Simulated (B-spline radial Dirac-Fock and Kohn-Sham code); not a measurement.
M5 emission of Ra⁵⁺

System: the Ra⁵⁺ ion, configuration 1s2 2s2 2p6 3s2 3p6 3d10 4s2 4p6 4d10 4f14 5s2 5p6 5d10 6s2 6p3.

Input of the calculation (task.json; shells as n, l, electrons):

```json
{"items": [{
  "Z": 88,
  "q": 5,
  "cfg": [[1, 0, 2], [2, 0, 2], [2, 1, 6], [3, 0, 2], [3, 1, 6], [3, 2, 10], [4, 0, 2], [4, 1, 6], [4, 2, 10], [4, 3, 14], [5, 0, 2], [5, 1, 6], [5, 2, 10], [6, 0, 2], [6, 1, 3]],
  "A": 226,
  "rrms": 5.7211,
  "do": ["binding", "quiet", "decay"],
  "holes": ["K", "L1", "L2", "L3", "M1", "M2", "M3", "M4", "M5", "N1", "N2", "N3", "N4", "N5", "N6", "N7"]
}]}
```

Launch: `python xray_run.py task.json out`

The computed values come from a B-spline atomic structure program: one-electron (LDA, Dirac) transition rates at Dirac-Fock energies.

| line | multipole | energy (eV) | width (meV) | share (%) |
| --- | --- | --- | --- | --- |
| M5-N3 | E1 | 2223.2 | 3.53 | 2.86 |
| M5-N6 | E1 | 2821.0 | 5.78 | 4.69 |
| M5-N7 | E1 | 2829.0 | 113 | 91.7 |
| M5-O3 | E1 | 2949.1 | 0.772 | 0.625 |
| M5-P3 | E1 | 3105.5 | 0.0784 | 0.0635 |

The listed lines hold 100.0 % of the radiative rate. The radiative width is 0.123 eV in the length form and 0.124 eV in the velocity form; the two differ because the transition energies are not eigenvalue differences of the potential that gave the orbitals.
